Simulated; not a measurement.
The gradient vanishes at this geometry of H6S2Si2 (drawn as S[SiH2][SiH2]S).

```xyz
10

S      1.5519     0.4588    -2.0117
Si     0.6238    -0.9624    -0.6826
Si    -0.1439     0.1236     1.2587
S     -1.5009     1.7258     0.7285
H      0.5678     1.3713    -1.9030
H      1.6790    -1.9611    -0.3859
H     -0.5141    -1.6652    -1.3311
H      0.9656     0.8114     1.9575
H     -0.7960    -0.8298     2.1926
H     -2.4329     0.9275     0.1770
```
Charge 0, spin multiplicity 1.

Question: Is this stationary point a minimum or a saddle point for B3LYP (VWN5)/def2-TZVP, restricted? Give the evidence from the Hessian.

Answer: Minimum. Modes (cm⁻¹): 45, 89, 147, 187, 236, 385, 403, 485, 493, 513, 608, 641, 759, 774, 831, 858, 925, 947, 2190, 2200, 2221, 2236, 2652, 2663.
